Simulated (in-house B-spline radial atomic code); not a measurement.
## Removing one electron from Og¹⁸⁺

Closed shell [Rn] 5f14. Computed with a B-spline radial code for spherical atoms: Koopmans values of Dirac-Hartree-Fock plus a diagonal self-energy, in second order or with its direct term screened (direct RPA, with the hole-particle interaction, or full time-dependent Hartree-Fock), linearised in energy; no-pair Dirac-Coulomb Hamiltonian, finite nucleus. Shifts add to the Koopmans value (the ΔSCF shift is orbital relaxation alone); the final value takes TDHF screening with Breit and QED.

The configuration is carried over from the isoelectronic series.

Command:
```bash
python run_mb.py task.json out
```
Settings (nuclear radius in fm, box in bohr, cutoff in hartree):
```
basis_form          2
Z                   118
core_configuration  [Rn] 5f14
rms_radius          6.13519
mass_number         295
speed_of_light      137.036
box_radius          5.001
lmax                7
intervals           58
virtual_cutoff      55696.0
```

Time taken, with all properties: 7.5 min on 1 thread of Arm Neoverse N1 (shared host).

Energies in eV:

| subshell | Koopmans | ΔSCF shift | second order | direct RPA | hole-particle | TDHF | Breit + QED | final |
| --- | --- | --- | --- | --- | --- | --- | --- | --- |
| 6p3/2 | 405.57 | -0.560 | ? | ? | ? | ? | ? | ? |

(1) What does the self-energy do to 6p3/2?

Results:

(1) It shifts the removal energy by 1.880 eV in second order, 1.309 with direct RPA, 1.377 with the hole-particle term and 1.438 with TDHF screening (quasi-particle weight 0.989); Breit and QED add -0.457 eV. The final value is 406.55 eV.
